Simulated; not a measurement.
Species: Si29H24(OH)12 nanodot, groups spread as far apart as possible, charge 0, multiplicity 1, gas phase. Level: PBE-D3(BJ)/def2-SVP.  1 Ha = 27.2114 eV.

| state (all at the geometry of the parent) | total energy (Ha) |
|---|---|
| parent, N electrons | -9312.14975 |
| N − 1 electrons | -9311.89745 |
| N + 1 electrons | -9312.22007 |

The Kohn–Sham HOMO–LUMO gap of the parent is 2.30 eV, and the atom farthest from the centroid lies 6.1 Å from it.

**Question.** Work out the vertical ionisation energy, the vertical electron affinity and the fundamental gap. Read what the fundamental gap exceeds the Kohn–Sham gap by as a charging energy e²/C, and give C and the radius of a conducting sphere of that capacitance.

**Answer.** IE = E(N − 1) − E(N) = 0.25230 Ha = 6.87 eV. EA = E(N) − E(N + 1) = 0.07032 Ha = 1.91 eV. Both are measured against an electron at rest far away. Fundamental gap IE − EA = 4.96 eV. The basis has no diffuse functions, which puts the anion too high, so the affinity is too small and the gap too large. Charging energy U = 4.96 − 2.30 = 2.66 eV. C = e²/U = 0.1602 aF·eV / 2.66 eV = 0.060 aF. A sphere has C = 4πε₀R, so R = 14.40 eV·Å / U = 5.4 Å, against 6.1 Å to the farthest nucleus. The reading is a model: it holds as far as a semilocal functional adds the electron as a classical charge, and a dielectric around the species lowers U.
